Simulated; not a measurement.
One step, two centres

Ring closure by c–h transfer, with the central atom changed down its group and all else kept; in the first member these bonds form or tighten: B–C, H–O; these break or loosen: B–O, C–H.

Gas-phase electronic energies, without zero-point energy, by CCSD(T) at an estimated basis limit (MP2 extrapolated from triple and quadruple zeta, plus CCSD(T) − MP2 in triple zeta); the program, def2-TZVPP and QZVPP, frozen cores, on PBE0-D4/def2-TZVP structures. Extrapolation: Hartree–Fock as exp(−7.88 √X), correlation as X^−2.97. All energies, in kcal/mol, count from the reactant; the end structure is reached by relaxing down from the saddle. Brackets give SMILES, or, where every atom is bracketed, only which atoms are joined. Steps whose reference was doubtful or whose search ended elsewhere are left out.

| reactants | products | saddle | end structure | saddle by PBE0-D4/TZ |
| --- | --- | --- | --- | --- |
| C₂H₇BO₂ ([CH3][O][B]([CH3])[OH]) | C₂H₅BO ([CH3][B]1[CH2][O]1) + H₂O, still joined by a dative B–O bond | 85.51 | 66.01 | 80.16 |
| C₂H₇AlO₂ ([CH3][O][Al]([CH3])[OH]) | C₂H₅AlO ([CH3][Al]1[CH2][O]1) + H₂O, still joined by a dative Al–O bond | ? | 62.53 | 67.54 |

Q: What is the height of the saddle for C₂H₇AlO₂ ([CH3][O][Al]([CH3])[OH])? (Judge from chemistry; the value comes from the calculation.)

A: Computed: 71.91 kcal/mol relative to the reactant, the lower of the two.

Q: How do the PBE0-D4 saddles lie against the coupled-cluster estimate?

A: Both lower, by 4.37 to 5.35 kcal/mol.

No T1 diagnostic of these runs exceeds 0.013.

For scale, one of the runs: CCSD(T)/def2-TZVPP, 264 basis functions, launched by `dft run in.yaml --threads 8 --pin off --events-out ev --progress --plain --max-ram 19148MiB`. Time: 24 s of wall clock on 8 CPU threads of an Intel Xeon 6975P-C; the host was shared. Peak host memory: 7.1 GiB.
